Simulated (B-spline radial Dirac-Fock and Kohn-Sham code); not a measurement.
The computed values come from a radial atomic solver: Dirac-Fock (average of configuration) total-energy differences with a finite nucleus, the Breit interaction including its frequency dependence, and self-energy and vacuum-polarisation corrections. Free neutral atoms.

**Question.** Order these X-ray lines by photon energy, lowest first.
A. Tm Lα2
B. Ra Mγ
C. Ac Mβ
D. Er Lα2
E. Nd Lγ5
F. Xe Lγ4

**Answer.** C (3055.0 eV), B (3183.6 eV), F (5447.7 eV), E (6396.5 eV), D (6905.7 eV), A (7135.0 eV).
